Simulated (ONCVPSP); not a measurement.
Pseudopotential generation for I (Z = 53): ONCV, PBE, scalar-relativistic.

ONCVPSP 4.0.1 input, shortened (lines: element, Z, core and valence counts, functional; n l f; lmax; l rc ep ncon nbas qcut; lloc lpopt rc5 dvloc0; l nproj debl; icmod fcfact rcfact), PBE, scalar-relativistic:

```
  I 53.00    9    2        4      upf
    1    0    2.00
    2    0    2.00
    2    1    6.00
    3    0    2.00
    3    1    6.00
    3    2   10.00
    4    0    2.00
    4    1    6.00
    4    2   10.00
    5    0    2.00
    5    1    5.00
    1
    0    1.40    0.00    4    8    4.20
    1    1.60    0.00    5    9    6.20
    4    5    1.35    2.00
    0    3    2.30
    1    2    3.50
    3    4.50    1.30
```

All-electron outer shells of the reference configuration (PBE, scalar-relativistic, ld1.x):

```json
{"shell": "4p", "level (eV)": "-127.57", "outermost node (bohr)": "0.37", "outermost maximum (bohr)": "0.72"}
{"shell": "4d", "level (eV)": "-50.28", "outermost node (bohr)": "0.35", "outermost maximum (bohr)": "0.78"}
{"shell": "5s", "level (eV)": "-17.41", "outermost node (bohr)": "0.88", "outermost maximum (bohr)": "1.70"}
{"shell": "5p", "level (eV)": "-7.09", "outermost node (bohr)": "0.96", "outermost maximum (bohr)": "2.02"}
```

Task: Is a potential produced?

Result: No. ONCVPSP 4.0.1 stopped with "optimize: ERROR ps0norm > uunorm, code will stop": the continuity conditions at rc already need more norm inside rc than the all-electron wave has, so norm conservation cannot be met. It happened in the s channel.

Time and hardware: the ONCVPSP run behind this lasted 0.31 s of wall time on one thread (processor not recorded).
